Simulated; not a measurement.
Ideal-gas functions of ClH₃S₂Si (`SS[SiH2]Cl`) at 298.15 K and 1 bar, from a frequency run at PBE0-D4/def2-TZVP.

Molar mass 130.7 g/mol, point group C1 (symmetry number 1), electronic degeneracy 1, moments of inertia 117.319, 328.785, 400.743 u Å². Harmonic wavenumbers (cm⁻¹, unscaled): 67, 134, 196, 274, 479, 527, 554, 579, 712, 840, 893, 920, 2243, 2272, 2678.

Use S(trans) = R[1.5 ln M + 2.5 ln T − 1.1517]; rotational temperatures θ = 24.2544 K / I; S(rot) = R[ln(√π/σ · √(T³/θAθBθC)) + 1.5]; for each mode x = 1.438777 ν̃/T, S = R[x/(eˣ − 1) − ln(1 − e⁻ˣ)] and H = RT x/(eˣ − 1); 1 cm⁻¹ = 0.0119627 kJ/mol; R = 8.31446 J/(mol·K).

Question: By hand: the entropy, in J/(mol·K).

Answer: Translation 169.6. Rotation: θ = 0.2067, 0.0738, 0.0605 K, giving 117.3. Vibration, mode by mode: 17.74, 12.08, 9.08, 6.57, 2.98, 2.49, 2.24, 2.04, 1.22, 0.74, 0.60, 0.54, 0.00, 0.00, 0.00, in all 58.3. Electronic 0.0. Sum 345.2 J/(mol·K).

Question: By hand: H − E and G − E in kJ/mol, counted from the electronic energy.

Answer: Zero-point energy ½ × 13368 × 0.0119627 = 80.0; thermal vibration 9.4; translation, rotation and pV give 4 RT = 9.9. H − E = 99.3 kJ/mol, and G − E = 99.3 − 298.15 × 345.2/1000 = -3.6 kJ/mol.

Vibration gives 17 % of the entropy, 29.8 J/(mol·K) of it from the modes under 150 cm⁻¹: soft modes count most, and the harmonic formula is weakest for them. The sum counts one conformer and one mirror image; others add a mixing term.

Wall times of runs on this molecule (7 atoms): PBE0-D4/def2-TZVP relaxation, 18 s; PBE0-D4/def2-TZVP vibrational analysis, 69 s. They ran on 2 threads of Intel Xeon 6975P-C. The hosts were shared, so the times are rough. The program was a development build.
